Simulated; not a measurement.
Neutral iodine, 53 electrons, occupied as [Kr] 4d10 5s1.5 5p5 6s0.5 (fractional occupations, a model configuration). Calculated with a radial shooting solver on a logarithmic mesh with Libxc functionals: Dirac Kohn-Sham, BLYP, spin-unpolarised, spherical densities, finite nucleus; open shells fill j = l - 1/2 first; Fermi nuclear charge, rms radius 4.75 fm.

Spin-orbit splittings of the eigenvalues, e(l+1/2) - e(l-1/2), with zeta = 2 splitting/(2l+1) and mean radii in bohr:

shell  occ.  splitting (eV)  zeta (eV)  <r> j=l-1/2  <r> j=l+1/2
2p        6           298.9      199.2      0.09845       0.1041
3p        6           56.23      37.48       0.3041       0.3156
3d       10           11.83      4.730       0.2865       0.2901
4p        6           10.98      7.321       0.7726       0.8009
4d       10           1.719     0.6877       0.9143       0.9257
5p        5           1.088     0.7251        2.324        2.439

Timing: the run behind this took 0.17 s of wall time on one thread (processor not recorded).
